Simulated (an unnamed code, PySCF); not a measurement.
System: CF$_{3}$O$_{2}$S (charge 0, doublet). It need not be the lowest isomer of its formula. 
Structure (B3LYP-D3(BJ)/def2-TZVP (unnamed code) minimum search):
```xyz
7

S      1.0595     0.2214    -0.0030
O      1.4891    -0.4178     1.2270
O      1.0503     1.6631    -0.1700
C     -0.7980    -0.3121    -0.2142
F     -1.5151     0.1998     0.7735
F     -1.2341     0.1417    -1.3785
F     -0.8596    -1.6339    -0.1864
```
Charge 0, spin multiplicity 2.

Quantity: atomisation energy (electronic, to ground-state atoms), in kcal/mol. Correlated levels leave the core frozen unless marked. Open shells are spin-unrestricted. No spin-orbit coupling. Non-relativistic. The coupled-cluster limit lacks core correlation, which all-electron functionals hold. CBS(X,Y): correlation extrapolated as X^-3; Hartree-Fock from the larger set. [CCSD(T)-MP2]/basis is that difference in the basis named.

```csv
level,program,atomisation energy (kcal/mol)
HF/6-31G*,unnamed code,296.4
HF/cc-pV(T+d)Z,unnamed code,325.4
HF/def2-TZVPD,PySCF,325.1
BLYP-D3(BJ)/def2-TZVPD,unnamed code + dftd3,627.7
r2SCAN0-D4/def2-TZVPD,unnamed code + dftd4,588.3
r2SCAN0/def2-TZVPD,unnamed code,587.2
RPA@PBE/cc-pV(Q+d)Z,unnamed code,546.3
```

Problem. Estimate the value at RI-MP2/CBS(cc-pV(T+d)Z,cc-pV(Q+d)Z)+[CCSD(T)-MP2]/cc-pV(T+d)Z as computed with the unnamed code.

Solution. 610.0 kcal/mol
